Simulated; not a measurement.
Reaction: SiH2ICl (SMILES Cl[SiH2]I) → SiH2I (SMILES [SiH2]I, doublet) + Cl (doublet) (the Cl-Si bond breaks)
Each species at its own B3LYP-D3(BJ)/def2-TZVP minimum.

Property: bond dissociation energy (electronic), in kcal/mol. Radicals and triplets start from unrestricted determinants; spin-orbit coupling is neglected. Correlated methods leave the cores frozen (noble-gas shells, and filled d and f shells in the p block). Past Kr the def2 sets carry scalar-relativistic core potentials. CBS(X,Y): correlation extrapolated as X^-3, Hartree-Fock from the larger set. A bracket is a step between two methods taken in the basis named. Spin-orbit terms, left out, reach several kcal/mol for Br and I, and more for heavier atoms.

CCSD(T)/CBS(def2-TZVPP,def2-QZVPP) + [CCSDT(Q) - CCSD(T)]/def2-SVP gives 110.5 kcal/mol.

Q: How far off this value is PBE/def2-TZVPD, in which direction, and how far these levels: r2SCAN/def2-TZVPD, B3LYP/def2-TZVPD, PBE0/def2-TZVPD, wB97M-V/def2-TZVPD, B2PLYP/def2-TZVPD, CCSD(T)/CBS(def2-TZVPP,def2-QZVPP)?

A: PBE gives 106.0 kcal/mol, 4.5 kcal/mol below it. Differences of the others: r2SCAN/def2-TZVPD -4.1; B3LYP/def2-TZVPD -8.3; PBE0/def2-TZVPD -4.6; wB97M-V/def2-TZVPD 0.4; B2PLYP/def2-TZVPD -5.1; CCSD(T)/CBS(def2-TZVPP,def2-QZVPP) 0.0 kcal/mol.
